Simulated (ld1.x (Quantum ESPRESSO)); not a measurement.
## actinium (Ac): PAW pseudisation with PBE, scalar-relativistic reference atom.

Input for ld1.x (Quantum ESPRESSO) 7.5:

```
&input
   title='Ac', zed=89., rel=1, dft='PBE', iswitch=3,
   config='[Rn] 5f0 6d1 7s0 7p0',
   nld=4, rlderiv=3.50, eminld=-6.0, emaxld=5.0, deld=0.02
 /
 &inputp
   pseudotype=3, lpaw=.true., tm=.true., lloc=-2, rcloc=1.05,
   nlcc=.true., new_core_ps=.true., rcore=1.30,
   which_augfun='PSQ', rmatch_augfun=1.35,
   file_pseudopw='Ac.UPF', file_wfcaegen='ae.wfc', file_wfcncgen='nc.wfc', file_beta='beta', file_chi='chi', file_wfcusgen='us.wfc'
 /
8
6S  1  0   2.00   0.00  2.00  2.75  0.0
7S  2  0   0.00   0.00  2.00  2.75  0.0
6P  2  1   6.00   0.00  2.65  2.80  0.0
7P  3  1   0.00   0.00  2.65  2.80  0.0
6D  3  2   1.00   0.00  2.45  3.20  0.0
6D  3  2   0.00   4.15  2.45  3.20  0.0
5F  4  3   0.00   0.00  1.20  1.40  0.0
5F  4  3   0.00   3.75  1.20  1.40  0.0
 &test
   configts(1)='5f0 6s2 6p6 6d1 7s0 7p0'
 /
```

Command:

```bash
ld1.x < Ac.in > Ac.out
```

Output (shortened: banner, matrices, multipoles, cross overlaps and the repeated all-electron block are left out):

```
[... start of the log left out ...]

     ------------------------ End of All-electron run ------------------------

     --------------------- Generating PAW atomic setup --------------------

      Generating local potential from pseudized AE potential:
      Matching radius rcloc =   1.0500
      Enforcing V''(0)=0 (lloc=-2)

      Local pseudo, rcloc= 1.037 Estimated cut-off energy=    29.11 Ry

      Computing core charge for nlcc:

       r > 1.32 : true rho core
      Core charge pseudized with two Bessel functions
      Integrated core pseudo-charge :  23.74
      Wfc-us  6S rcutus= 2.749  Estimated cut-off energy=     7.55 Ry
      Wfc-us  7S rcutus= 2.749  Estimated cut-off energy=    15.39 Ry
      Wfc-us  6P rcutus= 2.819  Estimated cut-off energy=    10.69 Ry
      Wfc-us  7P rcutus= 2.819  Estimated cut-off energy=    19.45 Ry
      Wfc-us  6D rcutus= 3.194  Estimated cut-off energy=    11.29 Ry
      Wfc-us  6D rcutus= 3.194  Estimated cut-off energy=    13.90 Ry
      Wfc-us  5F rcutus= 1.400  Estimated cut-off energy=    78.23 Ry
      Wfc-us  5F rcutus= 1.400  Estimated cut-off energy=   104.08 Ry

     Required augmentation: PSQ   radius:    1.350000

     Q pseudized with Bessel functions
     Expected ecutrho=     330.9517 due to l1=  2   l2=  3

 %%%%%%%%%%%%%%%%%%%%%%%%%%%%%%%%%%%%%%%%%%%%%%%%%%%%%%%%%%%%%%%%%%%%%%%%%%%%%%
     Error in routine new_paw_hamiltonian (1):
     negative rho
 %%%%%%%%%%%%%%%%%%%%%%%%%%%%%%%%%%%%%%%%%%%%%%%%%%%%%%%%%%%%%%%%%%%%%%%%%%%%%%

     stopping ...
```

The run stopped because the spherical valence density built from the smooth waves and the augmentation charge turned negative at some radius.

The run took about 0.29 s on one core of a shared server CPU.
